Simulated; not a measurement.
Removal energies from the curium ion Cm7+, [Rn] 5f3, by Delta-SCF beside the eigenvalue of the level emptied. All-electron calculation, scalar-relativistic Kohn-Sham, PBEsol, spin-polarised, spherical densities, finite nucleus; Fermi nuclear charge, rms radius of each element as measured or else 0.836 A^(1/3) + 0.57 fm. Program: a radial shooting solver on a logarithmic mesh with Libxc functionals. Open shells are filled with parallel spins first.

| removed from | final configuration | Delta-SCF (eV) | -eigenvalue (eV) |
|---|---|---|---|
| 5f | [Rn] 5f2 | 110.33 | 100.61 |
| 6p | [Hg] 5f3 6p5 | 115.33 | 108.29 |
| 6s | [Xe] 4f14 5d10 5f3 6s1 6p6 | 151.73 | 143.68 |
| 5d | [Xe] 4f14 5d9 5f3 6s2 6p6 | 229.72 | 218.50 |

Time and hardware: 5 timed runs behind this took 0.32 to 0.35 s of wall time each (median 0.32 s), on one thread (processor not recorded).
